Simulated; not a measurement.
Correlation energies from several functionals, in hartree. Species: Re+ [Xe] 4f14 5d5 6s1; Zr4+ [Kr]; B3+ [He]. Method: non-relativistic Kohn-Sham, exchange-only LDA, spin-polarised, spherical densities, point nucleus; computed with a radial shooting solver on a logarithmic mesh with Libxc functionals. Every spin shell is full or empty, so the densities are truly spherical. Functionals are evaluated on that one density, not self-consistently.

| functional | Re+ | Zr4+ | B3+ |
|---|---|---|---|
| PW92 | -7.6058 | -3.4728 | -0.16211 |
| PZ | -7.6052 | -3.4712 | -0.16141 |
| Wigner | -3.8525 | -1.9382 | -0.10588 |
| Chachiyo | -7.5178 | -3.4264 | -0.15896 |
| PBEsol | -4.9799 | -2.1158 | -0.059412 |
| LYP | -3.9405 | -1.8257 | -0.049864 |
| OP (B88) | -3.8534 | -1.7758 | -0.069092 |
| revTPSS | -4.4704 | -1.8804 | -0.049749 |
| r2SCAN | -4.5098 | -1.8594 | -0.042284 |

Time and hardware: 3 timed runs behind this took 0.05 to 0.25 s of wall time each, on one thread (processor not recorded).
